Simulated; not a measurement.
Es28+, configuration [Xe] 4f14 5d3. All-electron calculation, Dirac Kohn-Sham, PBE, spin-unpolarised, spherical densities, finite nucleus; open shells fill j = l - 1/2 first; Fermi nuclear charge, rms radius 5.85 fm (estimated from 0.836 A^(1/3) + 0.57 fm). Program: a radial shooting solver on a logarithmic mesh with Libxc functionals.

Radial electron density D(r) = 4 pi r^2 rho(r):

```
   r/bohr * D(r) (the largest magnitude, 194, reaches the edge; | marks zero)
0.0007593 |      *
 0.000863 |       *
0.0009887 |         *
 0.001124 |          *
 0.001287 |            *
 0.001463 |              *
 0.001676 |                 *
 0.001905 |                   *
 0.002183 |                      *
 0.002481 |                         *
 0.002842 |                            *
  0.00323 |                               *
 0.003701 |                                  *
 0.004207 |                                     *
 0.004819 |                                        *
 0.005477 |                                          *
 0.006275 |                                            *
 0.007132 |                                            *
 0.008171 |                                            *
 0.009287 |                                            *
  0.01064 |                                          *
  0.01209 |                                         *
  0.01385 |                                       *
  0.01575 |                                       *
  0.01804 |                                       *
   0.0205 |                                         *
  0.02349 |                                            *
   0.0267 |                                                *
  0.03059 |                                                   *
  0.03477 |                                                      *
  0.03983 |                                                      *
  0.04527 |                                                    *
  0.05186 |                                                *
  0.05895 |                                             *
  0.06753 |                                            *
  0.07676 |                                              *
  0.08794 |                                                  *
  0.09995 |                                                     *
   0.1145 |                                                     *
   0.1301 |                                                *
   0.1491 |                                         *
   0.1695 |                                   *
   0.1942 |                                  *
   0.2207 |                                    *
   0.2528 |                                       *
   0.2873 |                                     *
   0.3292 |                               *
   0.3741 |                       *
   0.4286 |                *
   0.4872 |            *
   0.5582 |          *
   0.6344 |       *
   0.7268 |     *
    0.826 |  *
   0.9464 |*
    1.076 *
    1.232 *
    1.401 *
    1.605 *
    1.824 *
```

D(r) has 4 maxima, at r = 0.00760, 0.0377, 0.107, 0.259 bohr, and minima at 0.0163, 0.0665, 0.188 bohr, inside which lie 2.12, 10.79, 30.31 electrons.

Time and hardware: the run behind this needed 0.16 s on one thread (processor not recorded).
